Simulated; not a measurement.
BF₂H₃Si (`B[SiH](F)F`). Total charge 0; spin multiplicity 1.

```xyz
7

B    -1.1753   -0.3233    0.0953
Si    0.7533    0.2266   -0.0674
F     1.5203    0.0824    1.3225
F     1.5382   -0.6970   -1.1026
H    -1.7649   -0.7756   -0.8394
H    -1.7796   -0.1468    1.1100
H     0.9079    1.6337   -0.5185
```

(1) What are the harmonic wavenumbers in cm⁻¹ at PBE0-D4/def2-TZVP (finite differences of forces, unscaled)? (Best estimate.)

(2) Is this a minimum?

(3) Give the ideal-gas thermochemistry at 298.15 K and 1 bar (rigid rotor, harmonic oscillator; point group Cs, symmetry number 1).

(4) And at 400, 500, 600, 800 and 1000 K?

## Answers

(1) Computed: 41, 200, 241, 322, 593, 617, 811, 824, 871, 935, 944, 1170, 2219, 2602, 2691.

(2) Yes, all 15 modes are real.

(3) Zero-point energy 90.2 kJ/mol; H(298) − E = 107.8 kJ/mol; entropy 319.8 J/(mol·K), of which translation 163.5, rotation 105.4, vibration 50.9; G(298) − E = 12.5 kJ/mol. Modes under 100 cm⁻¹ are hindered rotations or soft bends, so the harmonic entropy is rough.

(4) 
| T (K) | H − E (kJ/mol) | S (J/mol/K) | G − E (kJ/mol) |
| --- | --- | --- | --- |
| 400 | 117.1 | 346.6 | -21.5 |
| 500 | 127.5 | 369.6 | -57.3 |
| 600 | 138.7 | 390.0 | -95.3 |
| 800 | 163.0 | 424.9 | -176.9 |
| 1000 | 189.1 | 454.0 | -264.9 |

Wall-clock times of runs on this molecule (7 atoms): PBE0-D4/def2-TZVP relaxation, 40 s; PBE0-D4/def2-TZVP vibrational analysis, 64 s. They ran on 2 threads of Arm Neoverse V1. The hosts were shared with other jobs. The program was a development build.
